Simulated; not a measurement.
Reactions of C2H3BF2 (`C=CB(F)F`).

Calculated with an electronic-structure code (gas phase, PBE0-D4/def2-TZVP geometries, no zero-point term in ΔE). CCSD(T)/CBS is the MP2 limit (def2-TZVPP, def2-QZVPP) plus CCSD(T) − MP2 in def2-TZVPP, frozen cores. This one scheme is used for every species. DFT in def2-TZVPP. One conformer a species, not always the lowest.

```json
{"reaction": "`C=CB(F)F` + `N=C=O` → `O=C=NB(F)F` + ethylene", "CCSD(T)/CBS(def2) (kJ/mol)": "?"}
{"reaction": "`C=CB(F)F` + `[BH2][AlH2]` → `F[B](F)[AlH2]` + `BC=C`", "CCSD(T)/CBS(def2) (kJ/mol)": "-3"}
{"reaction": "`C=CB(F)F` + NH₃ → `NB(F)F` + ethylene", "CCSD(T)/CBS(def2) (kJ/mol)": "-87"}
{"reaction": "`C=CB(F)F` + H₂S → `FB(F)S` + ethylene", "CCSD(T)/CBS(def2) (kJ/mol)": "?"}
{"reaction": "`C=CB(F)F` + `[AlH2][Cl]` → `C=[CH][AlH][Cl]` + `FBF`", "CCSD(T)/CBS(def2) (kJ/mol)": "7"}
{"reaction": "`C=CB(F)F` + `N[SiH3]` → `FB(F)N[SiH3]` + ethylene", "CCSD(T)/CBS(def2) (kJ/mol)": "-90"}
{"reaction": "`C=CB(F)F` + `CCNC(C)(C)C` → `C=CN(CC)C(C)(C)C` + `FBF`", "CCSD(T)/CBS(def2) (kJ/mol)": "49"}
```

Task: Fill in the missing values. (Estimate.)

Result: the program gave: `C=CB(F)F` + `N=C=O` → `O=C=NB(F)F` + ethylene: -70.0 kJ/mol; `C=CB(F)F` + H₂S → `FB(F)S` + ethylene: -34.8 kJ/mol.

Largest T1 diagnostic: 0.018, for `N=C=O`.

Wall-clock times of runs on species here: PBE0-D4/def2-TZVP vibrational analysis (16 runs), 2.9 s to 2.3 min each. They ran on 2 to 4 threads of various AMD EPYC, Arm Neoverse and Intel Xeon processors (where recorded). Some shared hosts; development build.
